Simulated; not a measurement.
Species: the einsteinium ion Es4.75+. Configuration: [Hg] 5f(up 5, down 5) 6p(up 2.25, down 2) (fractional occupations, a model configuration). Calculated with a radial shooting solver on a logarithmic mesh with Libxc functionals: scalar-relativistic Kohn-Sham, PBE, spin-polarised, spherical densities, point nucleus.

Normalised radial functions P(r) = r R(r), r in bohr:

r            6p up
0.0009085   0.0027
0.001399    0.0053
0.002173    0.0106
0.003347    0.0204
0.005197    0.0389
0.008005    0.0703
0.01233     0.1172
0.01915     0.1701
0.02949     0.1836
0.04579     0.0783
0.07053    -0.1502
0.1095     -0.2415
0.1687      0.1088
0.2619      0.3362
0.4035     -0.2577
0.6265     -0.4120
0.965       0.5514
1.498       0.9553
2.308       0.4381
3.583       0.0583

6p up: eigenvalue -75.890 eV, 4 radial nodes at r = 0.0539, 0.153, 0.347, 0.771 bohr, <r> = 1.52 bohr, 90 % of the charge inside 2.16 bohr.

The run behind this took 0.48 s of wall time on one thread (processor not recorded).
